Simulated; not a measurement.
Ag, configuration [Kr] 4d10 5s0.5 5d0.5 (fractional occupations, a model configuration).

All-electron calculation, scalar-relativistic Kohn-Sham, PW91, spin-polarised, spherical densities, point nucleus; open shells are filled with parallel spins first (spin-orbit coupling, left out, can overturn this in heavy ions). Program: a radial shooting solver on a logarithmic mesh with Libxc functionals.

Energy parts (hartree):
total: -5316.76830
kinetic: 5523.54536
electron-nucleus: -12846.09294
Hartree: 2155.63801
exchange-correlation: -149.85872

Orbitals (lengths in bohr, moments of r in powers of bohr; <r^-3> diverges for s and p1/2; r(90%) holds 90 % of the orbital's charge):
orbital  occ.  eigenvalue (hartree)      <r>    <1/r>  r(90%)   <r^-3>
1s up       1             -931.1035  0.03111    49.44  0.0558        -
1s down     1             -931.1031  0.03111    49.44  0.0558        -
2s down     1             -137.1827   0.1349    11.23   0.208        -
2s up       1             -137.1826   0.1349    11.23   0.208        -
2p down     3             -123.0701   0.1177    10.85   0.192     3780
2p up       3             -123.0701   0.1177    10.85   0.192     3780
3s up       1             -25.23270   0.3686    3.944   0.543        -
3s down     1             -25.23247   0.3686    3.944   0.543        -
3p up       3             -20.59736   0.3676    3.757   0.553    675.3
3p down     3             -20.59714   0.3676    3.757   0.553    675.3
3d up       5             -13.28417   0.3458    3.530   0.547    92.24
3d down     5             -13.28407   0.3458    3.531   0.547    92.25
4s down     1              -3.60108   0.9119    1.513    1.33        -
4s up       1              -3.60101   0.9121    1.513    1.33        -
4p up       3              -2.26087    1.001    1.357    1.48    111.2
4p down     3              -2.26055    1.001    1.357    1.48    111.3
4d up       5              -0.38331    1.408   0.9714    2.29    8.439
4d down     5              -0.37881    1.397   0.9773    2.26    8.538
5s up     0.5              -0.25514    2.973   0.4299    4.49        -
5d up     0.5              -0.01811    14.53  0.07930    21.1  0.01180

The highest occupied level is 5d up at -0.493 eV. The density falls to 0.001 e/bohr^3 at r = 3.94 bohr. Summed over all electrons, <r^2> = 159.2 bohr^2, which gives a Langevin (diamagnetic) susceptibility term of -126 x 10^-6 cm^3/mol.

Empty levels of this run are not shown, since the potential may be unsettled where no density lies.

The run behind this took 0.57 s on one thread (processor not recorded).
